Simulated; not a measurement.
Reactions of CH₅FGaN, SMILES `[NH2][GaH][CH2]F`.

Calculated with an electronic-structure code (gas phase, PBE0-D4/def2-TZVP geometries, no zero-point term in ΔE). CCSD(T)/CBS is the MP2 limit (def2-TZVPP, def2-QZVPP) plus CCSD(T) − MP2 in def2-TZVPP, frozen cores. This one scheme is used for every species, atoms too. Functionals use def2-TZVPP. B3LYP here is the variant with VWN-RPA as its local correlation; programs differ in this. Open shells (•) are unrestricted, without spin–orbit coupling. Spin–orbit coupling would lower the free atoms: a little for C, F; clearly for Ga. def2 core potentials past Kr. Bonds to Ga, Ge, Se, Sn are less sure, by a few kJ/mol each and by 10 to 20 or more in all where they break to atoms, as the def2 sets lack core-valence functions. Scalar relativity is left out up to krypton. One conformer a species, not always the lowest.

| reaction | r2SCAN-D4 (kcal/mol) | B3LYP-D4 (kcal/mol) | CCSD/CBS(def2) (kcal/mol) |
| --- | --- | --- | --- |
| `[NH2][GaH][CH2]F` + `[SnH4]` → `F[CH2][GaH][SnH3]` + NH₃ | -1.5 | -2.3 | -2.1 |
| `[NH2][GaH][CH2]F` → C• + F• + Ga• + 5 H• + N• | 696.8 | 695.6 | 689.4 |
| `[NH2][GaH][CH2]F` + CH₄ → `[CH3][GaH][CH2]F` + NH₃ | 15.9 | 16.0 | 15.5 |
| `[NH2][GaH][CH2]F` + `CC(F)[SiH2]F` → `C[CH](F)[GaH][NH2]` + `FC[SiH2]F` | -0.1 | -0.1 | -0.1 |
| `[NH2][GaH][CH2]F` + `C#[C][GeH2][CH2]Cl` → `C#[C][GeH2][GaH][NH2]` + `FCCCl` | -16.7 | -16.3 | -15.6 |
| `[NH2][GaH][CH2]F` + `[SiH3]Cl` → `F[CH2][GaH][SiH2]Cl` + NH₃ | 8.2 | 7.8 | 9.7 |
| `[NH2][GaH][CH2]F` + H₂Se → `[NH2][GaH][SeH]` + `CF` | -33.0 | -32.4 | -33.0 |
| `[NH2][GaH][CH2]F` + `F[SiH2]B[SiH3]` → `[NH2][GaH][BH][SiH3]` + `FC[SiH2]F` | -4.5 | -4.3 | -4.9 |
| `[NH2][GaH][CH2]F` + `N=CF` → `F/C=N\CF` + `[NH2][GaH2]` | 1.3 | 2.2 | 4.6 |

(1) Give the CCSD(T)/CBS values in the same order. (Best estimate.)

Largest T1 diagnostic: 0.015, for `[NH2][GaH][BH][SiH3]`.

Answers

(1) Computed: -2.1, 700.1, 15.6, -0.2, -15.5, 9.5, -32.8, -4.9, 4.4 kcal/mol.

Wall times of runs on species here (3 to 12 atoms): PBE0-D4/def2-TZVPP single point (22 runs), 0.25 to 7 s each on 2 to 4 threads, plus one NVIDIA H100 GPU for one of the runs; CCSD(T)/def2-TZVPP single point (22 runs), 0.55 s to 5.9 min each on 2 to 4 threads, plus one NVIDIA H100 GPU for 2 of the runs. They ran on various AMD EPYC, Arm Neoverse and Intel Xeon processors (where recorded). Some hosts and some GPUs were shared, and the program was a development build.
